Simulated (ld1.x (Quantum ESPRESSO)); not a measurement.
# Building the PAW potential for V (Z = 23) (BP86, fully relativistic).

ld1.x (Quantum ESPRESSO) 7.5 was run on this input:

```
&input
   title='V', zed=23., rel=2, dft='BP', iswitch=3,
   config='[Ar] 3d3.5 4s1.5 4p0', rel_dist='average',
   nld=5, rlderiv=2.55, eminld=-7.0, emaxld=5.0, deld=0.02
 /
 &inputp
   pseudotype=3, lpaw=.true., tm=.true., lloc=-1, rcloc=1.15,
   nlcc=.true., new_core_ps=.true., rcore=0.85,
   which_augfun='BG', rmatch_augfun=1.30,
   file_pseudopw='V.UPF', file_wfcaegen='ae.wfc', file_wfcncgen='nc.wfc', file_beta='beta', file_chi='chi', file_wfcusgen='us.wfc'
 /
6
3S  1  0   2.00   0.00  1.25  1.35  0.0
4S  2  0   1.50   0.00  1.25  1.35  0.0
3P  2  1   6.00   0.00  1.70  2.05  0.0
4P  3  1   0.00   0.00  1.70  2.05  0.0
3D  3  2   3.50   0.00  1.75  2.35  0.0
3D  3  2   0.00   0.45  1.75  2.35  0.0
 &test
   configts(1)='3s2 3p6 3d3.5 4s1.5 4p0'
 /
```

Command:

```bash
ld1.x < V.in > V.out
```

Resulting log (shortened: banner, matrices, multipoles, cross overlaps and the repeated all-electron block are left out):

```
Program LD1 v.7.5
     --------------------------- All-electron run ----------------------------

     V
     dirac relativistic calculation

     atomic number is 23.00
     dft =BP   lsd =0 sic =0 latt =0  beta=0.20 tr2=1.0E-14
     Exchange-correlation= BP
                           (   1   1   1   1   0   0   0)
     mesh =1181 r(mesh) = 100.93793 a.u. xmin = -7.00 dx = 0.01250
     1 Ry =  13.60569312 eV, c = 137.03599908

     n l j   nl                  e(Ry)          e(Ha)          e(eV)
     Spin orbit split results
     1 0 0.5 1S 1( 2.00)      -394.2382      -197.1191     -5363.8842
     2 0 0.5 2S 1( 2.00)       -44.1378       -22.0689      -600.5249
     2 1 0.5 2P 1( 2.00)       -37.1743       -18.5872      -505.7823
     2 1 1.5 2P 1( 4.00)       -36.6520       -18.3260      -498.6765
     3 0 0.5 3S 1( 2.00)        -5.0172        -2.5086       -68.2619
     3 1 0.5 3P 1( 2.00)        -3.1396        -1.5698       -42.7158
     3 1 1.5 3P 1( 4.00)        -3.0789        -1.5395       -41.8912
     3 2 1.5 3D 1( 1.40)        -0.2782        -0.1391        -3.7845
     3 2 2.5 3D 1( 2.10)        -0.2737        -0.1369        -3.7242
     4 0 0.5 4S 1( 1.50)        -0.3235        -0.1618        -4.4020
     4 1 0.5 4P 1( 0.00)        -0.0982        -0.0491        -1.3358
     4 1 1.5 4P 1( 0.00)        -0.0961        -0.0481        -1.3078
     Averaged results
     1 0     1S 1( 2.00)      -394.2382      -197.1191     -5363.8842
     2 0     2S 1( 2.00)       -44.1378       -22.0689      -600.5249
     2 1     2P 1( 6.00)       -36.8261       -18.4131      -501.0451
     3 0     3S 1( 2.00)        -5.0172        -2.5086       -68.2619
     3 1     3P 1( 6.00)        -3.0991        -1.5496       -42.1661
     3 2     3D 1( 3.50)        -0.2755        -0.1377        -3.7484
     4 0     4S 1( 1.50)        -0.3235        -0.1618        -4.4020
     4 1     4P 1( 0.00)        -0.0968        -0.0484        -1.3171

     final scf error:  6.0E-15 reached in  25 iterations

     Etot =   -1898.761624 Ry,    -949.380812 Ha,  -25833.967966 eV

     Ekin =    1919.108263 Ry,     959.554132 Ha,   26110.798101 eV
     Encl =   -4524.462072 Ry,   -2262.231036 Ha,  -61558.442497 eV
     Eh   =     797.771384 Ry,     398.885692 Ha,   10854.232636 eV
     Exc  =     -91.179199 Ry,     -45.589600 Ha,   -1240.556206 eV

     normalization and overlap integrals

     s(1S/1S) =  1.000000  <r> =   0.0664  <r2> =    0.0059  r(max) =   0.0435
     s(2S/2S) =  1.000000  <r> =   0.3080  <r2> =    0.1122  r(max) =   0.2565
     s(2P/2P) =  1.000000  <r> =   0.2721  <r2> =    0.0914  r(max) =   0.2074
     s(2P/2P) =  1.000000  <r> =   0.2749  <r2> =    0.0931  r(max) =   0.2100
     s(3S/3S) =  1.000000  <r> =   0.9513  <r2> =    1.0456  r(max) =   0.8204
     s(3P/3P) =  1.000000  <r> =   1.0169  <r2> =    1.2218  r(max) =   0.8411
     s(3P/3P) =  1.000000  <r> =   1.0256  <r2> =    1.2429  r(max) =   0.8517
     s(3D/3D) =  1.000000  <r> =   1.5558  <r2> =    3.3870  r(max) =   0.9067
     s(3D/3D) =  1.000000  <r> =   1.5643  <r2> =    3.4277  r(max) =   0.9067
     s(4S/4S) =  1.000000  <r> =   3.4443  <r2> =   13.7373  r(max) =   2.8278
     s(4P/4P) =  1.000000  <r> =   4.8536  <r2> =   28.0197  r(max) =   3.8172
     s(4P/4P) =  1.000000  <r> =   4.8950  <r2> =   28.5030  r(max) =   3.8172

     ------------------------ End of All-electron run ------------------------

     --------------------- Generating PAW atomic setup --------------------

      Generating local potential from pseudized AE potential:
      Matching radius rcloc =   1.1500

      Local pseudo, rcloc= 1.150 Estimated cut-off energy=    18.68 Ry

      Computing core charge for nlcc:

       r > 0.85 : true rho core
      Core charge pseudized with two Bessel functions
      Integrated core pseudo-charge :   0.84

     Fully relativistic calculation: |psi|^2

     Wfc 3S LC norm =  0.99974969 SC norm =  0.00025029 missing  0.00000002
     Speed at rcutus      0.732 a.u.,  v/c =  0.005343,  (v/c)^2 = -0.00002855

     Wfc 4S LC norm =  0.99997741 SC norm =  0.00002029 missing  0.00000230
     Speed at rcutus      0.224 a.u.,  v/c =  0.001635,  (v/c)^2 =  0.00000267

     Wfc 3P LC norm =  0.99978403 SC norm =  0.00021595 missing  0.00000003
     Speed at rcutus      0.354 a.u.,  v/c =  0.002581,  (v/c)^2 = -0.00000666

     Wfc 3P LC norm =  0.99978695 SC norm =  0.00021297 missing  0.00000008
     Speed at rcutus      0.355 a.u.,  v/c =  0.002593,  (v/c)^2 = -0.00000672

     Wfc 4P LC norm =  0.99998869 SC norm =  0.00001078 missing  0.00000053
     Speed at rcutus      0.312 a.u.,  v/c =  0.002280,  (v/c)^2 =  0.00000520

     Wfc 4P LC norm =  0.99998886 SC norm =  0.00000803 missing  0.00000311
     Speed at rcutus      0.305 a.u.,  v/c =  0.002228,  (v/c)^2 =  0.00000496

     Wfc 3D LC norm =  0.99988861 SC norm =  0.00011138 missing  0.00000001
     Speed at rcutus      0.365 a.u.,  v/c =  0.002661,  (v/c)^2 =  0.00000708

     Wfc 3D LC norm =  0.99988940 SC norm =  0.00010851 missing  0.00000208
     Speed at rcutus      0.367 a.u.,  v/c =  0.002679,  (v/c)^2 =  0.00000718
      Wfc-us  3S rcutus= 1.336  Estimated cut-off energy=    29.08 Ry
      Wfc-us  4S rcutus= 1.336  Estimated cut-off energy=    54.75 Ry
      Wfc-us  3P rcutus= 2.043  Estimated cut-off energy=    20.78 Ry
      Wfc-us  3P rcutus= 2.043  Estimated cut-off energy=    20.75 Ry
      Wfc-us  4P rcutus= 2.043  Estimated cut-off energy=    39.48 Ry
      Wfc-us  4P rcutus= 2.043  Estimated cut-off energy=    39.43 Ry
      Wfc-us  3D rcutus= 2.374  Estimated cut-off energy=    20.64 Ry
      Wfc-us  3D rcutus= 2.374  Estimated cut-off energy=    20.63 Ry
      Wfc-us  3D rcutus= 2.374  Estimated cut-off energy=    36.67 Ry
      Wfc-us  3D rcutus= 2.374  Estimated cut-off energy=    36.61 Ry

     Required augmentation: BG   radius:    1.300000
     Message from routine us2paw:
     WARNING: using Bloechl style augmentation functions is not a good idea, as analytical overlap are not implemented in pwscf: use BESSEL or GAUSS instead.
     Message from routine us2paw:
     WARNING: using Bloechl style augmentation functions is not a good idea, as analytical overlap are not implemented in pwscf: use BESSEL or GAUSS instead.
     Message from routine us2paw:
     WARNING: using Bloechl style augmentation functions is not a good idea, as analytical overlap are not implemented in pwscf: use BESSEL or GAUSS instead.
     Message from routine us2paw:
     WARNING: using Bloechl style augmentation functions is not a good idea, as analytical overlap are not implemented in pwscf: use BESSEL or GAUSS instead.
     [... 1 repeated lines left out ...]
     WARNING: using Bloechl style augmentation functions is not a good idea, as analytical overlap are not implemented in pwscf: use BESSEL or GAUSS instead.
     [... 1 repeated lines left out ...]
     WARNING: using Bloechl style augmentation functions is not a good idea, as analytical overlap are not implemented in pwscf: use BESSEL or GAUSS instead.
     [... 1 repeated lines left out ...]
     WARNING: using Bloechl style augmentation functions is not a good idea, as analytical overlap are not implemented in pwscf: use BESSEL or GAUSS instead.
     [... 1 repeated lines left out ...]
     WARNING: using Bloechl style augmentation functions is not a good idea, as analytical overlap are not implemented in pwscf: use BESSEL or GAUSS instead.
     [... 1 repeated lines left out ...]
     WARNING: using Bloechl style augmentation functions is not a good idea, as analytical overlap are not implemented in pwscf: use BESSEL or GAUSS instead.
     [... 1 repeated lines left out ...]
     WARNING: using Bloechl style augmentation functions is not a good idea, as analytical overlap are not implemented in pwscf: use BESSEL or GAUSS instead.
     [... 1 repeated lines left out ...]
     WARNING: using Bloechl style augmentation functions is not a good idea, as analytical overlap are not implemented in pwscf: use BESSEL or GAUSS instead.
     [... 1 repeated lines left out ...]
     WARNING: using Bloechl style augmentation functions is not a good idea, as analytical overlap are not implemented in pwscf: use BESSEL or GAUSS instead.
     [... 1 repeated lines left out ...]
     WARNING: using Bloechl style augmentation functions is not a good idea, as analytical overlap are not implemented in pwscf: use BESSEL or GAUSS instead.
     [... 1 repeated lines left out ...]
     WARNING: using Bloechl style augmentation functions is not a good idea, as analytical overlap are not implemented in pwscf: use BESSEL or GAUSS instead.
     [... 1 repeated lines left out ...]
     WARNING: using Bloechl style augmentation functions is not a good idea, as analytical overlap are not implemented in pwscf: use BESSEL or GAUSS instead.
     [... 1 repeated lines left out ...]
     WARNING: using Bloechl style augmentation functions is not a good idea, as analytical overlap are not implemented in pwscf: use BESSEL or GAUSS instead.
     [... 1 repeated lines left out ...]
     WARNING: using Bloechl style augmentation functions is not a good idea, as analytical overlap are not implemented in pwscf: use BESSEL or GAUSS instead.
     [... 1 repeated lines left out ...]
     WARNING: using Bloechl style augmentation functions is not a good idea, as analytical overlap are not implemented in pwscf: use BESSEL or GAUSS instead.
     [... 1 repeated lines left out ...]
     WARNING: using Bloechl style augmentation functions is not a good idea, as analytical overlap are not implemented in pwscf: use BESSEL or GAUSS instead.
     [... 1 repeated lines left out ...]
     WARNING: using Bloechl style augmentation functions is not a good idea, as analytical overlap are not implemented in pwscf: use BESSEL or GAUSS instead.
     [... 1 repeated lines left out ...]
     WARNING: using Bloechl style augmentation functions is not a good idea, as analytical overlap are not implemented in pwscf: use BESSEL or GAUSS instead.
     [... 1 repeated lines left out ...]
     WARNING: using Bloechl style augmentation functions is not a good idea, as analytical overlap are not implemented in pwscf: use BESSEL or GAUSS instead.
     [... 1 repeated lines left out ...]
     WARNING: using Bloechl style augmentation functions is not a good idea, as analytical overlap are not implemented in pwscf: use BESSEL or GAUSS instead.
     [... 1 repeated lines left out ...]
     WARNING: using Bloechl style augmentation functions is not a good idea, as analytical overlap are not implemented in pwscf: use BESSEL or GAUSS instead.
     [... 1 repeated lines left out ...]
     WARNING: using Bloechl style augmentation functions is not a good idea, as analytical overlap are not implemented in pwscf: use BESSEL or GAUSS instead.
     [... 1 repeated lines left out ...]
     WARNING: using Bloechl style augmentation functions is not a good idea, as analytical overlap are not implemented in pwscf: use BESSEL or GAUSS instead.
     Gaussians generated with zeta:    18.308524

     Estimated PAW energy = -214.183742 Ryd

     ------------------- End of pseudopotential generation -------------------

     Computing logarithmic derivative in   2.54282
     Computing logarithmic derivative in   2.54282
     Computing the partial wave expansion
     R is outside the sphere for l=    0 j= 0.50
     R is outside the sphere for l=    0 j= 0.50
     R is outside the sphere for l=    1 j= 0.50
     R is outside the sphere for l=    1 j= 0.50
     R is outside the sphere for l=    1 j= 1.50
     R is outside the sphere for l=    1 j= 1.50
     R is outside the sphere for l=    2 j= 1.50
     R is outside the sphere for l=    2 j= 1.50
     R is outside the sphere for l=    2 j= 2.50
     R is outside the sphere for l=    2 j= 2.50

     ---------------------- Testing the pseudopotential ----------------------

     V
     dirac relativistic calculation

     atomic number is 23.00   valence charge is 13.00
     dft = SLA  PZ   B88  P86   lsd =0 sic =0 latt =0  beta=0.20 tr2=1.0E-14
     mesh =1181 r(mesh) = 100.93793 xmin = -7.00 dx = 0.01250

     n l  j  nl             e AE (Ry)       e PS (Ry)    De AE-PS (Ry)
     1 0 0.5 3S   1( 2.00)       -5.01716       -5.01716        0.00000
     2 1 0.5 3P   1( 2.00)       -3.13955       -3.13955       -0.00000
     2 1 1.5 3P   1( 4.00)       -3.07895       -3.07895       -0.00000
     3 2 1.5 3D   1( 1.40)       -0.27816       -0.27816        0.00000
     3 2 2.5 3D   1( 2.10)       -0.27373       -0.27373        0.00000
     2 0 0.5 4S   1( 1.50)       -0.32354       -0.32354       -0.00000
     3 1 0.5 4P   1( 0.00)       -0.09818       -0.09818       -0.00000
     3 1 1.5 4P   1( 0.00)       -0.09612       -0.09612        0.00000

     eps = 7.5E-16  iter = 13

     Etot =   -1898.761624 Ry,    -949.380812 Ha,  -25833.967966 eV
     Etotps =  -214.183728 Ry,    -107.091864 Ha,   -2914.118073 eV

     Ekin =     166.784428 Ry,      83.392214 Ha,    2269.217742 eV
     Encl =    -407.922927 Ry,    -203.961464 Ha,   -5550.074168 eV
     Ehrt =     118.134010 Ry,      59.067005 Ha,    1607.295093 eV
     Ecxc =     -91.179239 Ry,     -45.589619 Ha,   -1240.556740 eV
     (Ecc =      -1.380907 Ry,      -0.690454 Ha,     -18.788201 eV)

     ---------------------- End of pseudopotential test ----------------------
```

Generation and configuration tests took about 2.7 s on one core of a shared server CPU.

Transferability test of the new file with ld1.x, input:

```
&input
   title='V', zed=23., rel=2, dft='BP', iswitch=2,
   config='[Ar] 3d3.5 4s1.5 4p0', rel_dist='average'
 /
 &test
   file_pseudo='V.UPF', nconf=8,
   configts(1)='3s2 3p6 3d3.5 4s1.5 4p0',
   configts(2)='3s2 3p6 3d3 4s2 4p0',
   configts(3)='3s2 3p6 3d3 4s1 4p0',
   configts(4)='3s2 3p6 3d3 4s0 4p0',
   configts(5)='3s2 3p6 3d2 4s2 4p0',
   configts(6)='3s2 3p5 3d3 4s2 4p0',
   configts(7)='3s2 3p6 3d3 4s1.5 4p0',
   configts(8)='3s1 3p6 3d3 4s2 4p0'
 /
```

```bash
ld1.x < V.test.in > V.test.out
```

Pseudopotential blocks of its output, shortened (energy terms left out; the distinct warnings before each block abridged to one line each):

```
     ---------------------- Testing the pseudopotential ----------------------

     n l  j  nl             e AE (Ry)       e PS (Ry)    De AE-PS (Ry)
     1 0 0.5 3S   1( 2.00)       -5.01716       -5.01716        0.00000
     2 1 0.5 3P   1( 2.00)       -3.13955       -3.13955       -0.00000
     2 1 1.5 3P   1( 4.00)       -3.07895       -3.07895       -0.00000
     3 2 1.5 3D   1( 1.40)       -0.27816       -0.27816        0.00000
     3 2 2.5 3D   1( 2.10)       -0.27373       -0.27373        0.00000
     2 0 0.5 4S   1( 1.50)       -0.32354       -0.32354       -0.00000
     3 1 0.5 4P   1( 0.00)       -0.09818       -0.09818       -0.00000
     3 1 1.5 4P   1( 0.00)       -0.09612       -0.09612        0.00000

     eps = 3.2E-15  iter = 13

     Etot =   -1898.761624 Ry,    -949.380812 Ha,  -25833.967966 eV
     Etotps =  -214.183728 Ry,    -107.091864 Ha,   -2914.118074 eV

     ---------------------- End of pseudopotential test ----------------------

          Warning: convergence not achieved
     Warning: n=2, l=1 expected 0 nodes, found 1
     Warning: n=3, l=2 expected 0 nodes, found 1
     ---------------------- Testing the pseudopotential ----------------------

     n l  j  nl             e AE (Ry)       e PS (Ry)    De AE-PS (Ry)
     1 0 0.5 3S   1( 2.00)       -5.16711       -5.16210       -0.00501  !
     2 1 0.5 3P   1( 2.00)       -3.28378       -3.24709       -0.03669  !
     2 1 1.5 3P   1( 4.00)       -3.22251       -3.18665       -0.03585  !
     3 2 1.5 3D   1( 1.20)       -0.39228       -0.37091       -0.02137  !
     3 2 2.5 3D   1( 1.80)       -0.38745       -0.36632       -0.02113  !
     2 0 0.5 4S   1( 2.00)       -0.35647       -0.36314        0.00667  !
     3 1 0.5 4P   1( 0.00)       -0.11461       -0.12363        0.00903  !
     3 1 1.5 4P   1( 0.00)       -0.11220       -0.12066        0.00846  !

     eps = 2.6E-01  iter =201

     Etot =   -1898.766306 Ry,    -949.383153 Ha,  -25834.031673 eV
     Etotps =  -214.552125 Ry,    -107.276062 Ha,   -2919.130371 eV
     dEtot_ae =      -0.004682 Ry
     dEtot_ps =      -0.368397 Ry,   Delta E=       0.363715 Ry

     ---------------------- End of pseudopotential test ----------------------

          ---------------------- Testing the pseudopotential ----------------------

     n l  j  nl             e AE (Ry)       e PS (Ry)    De AE-PS (Ry)
     1 0 0.5 3S   1( 2.00)       -5.72816       -5.73052        0.00236
     2 1 0.5 3P   1( 2.00)       -3.84535       -3.82241       -0.02294  !
     2 1 1.5 3P   1( 4.00)       -3.78417       -3.76174       -0.02243  !
     3 2 1.5 3D   1( 1.20)       -0.94332       -0.92422       -0.01910  !
     3 2 2.5 3D   1( 1.80)       -0.93832       -0.91935       -0.01898  !
     2 0 0.5 4S   1( 1.00)       -0.81618       -0.81969        0.00351
     3 1 0.5 4P   1( 0.00)       -0.51564       -0.53133        0.01569  !
     3 1 1.5 4P   1( 0.00)       -0.51148       -0.52643        0.01495  !

     eps = 9.2E-15  iter = 47

     Etot =   -1898.184602 Ry,    -949.092301 Ha,  -25826.117182 eV
     Etotps =  -213.609508 Ry,    -106.804754 Ha,   -2906.305408 eV
     dEtot_ae =       0.577022 Ry
     dEtot_ps =       0.574220 Ry,   Delta E=       0.002802 Ry

     ---------------------- End of pseudopotential test ----------------------
```

The test run then stopped with an error in new_paw_hamiltonian: “negative rho”.
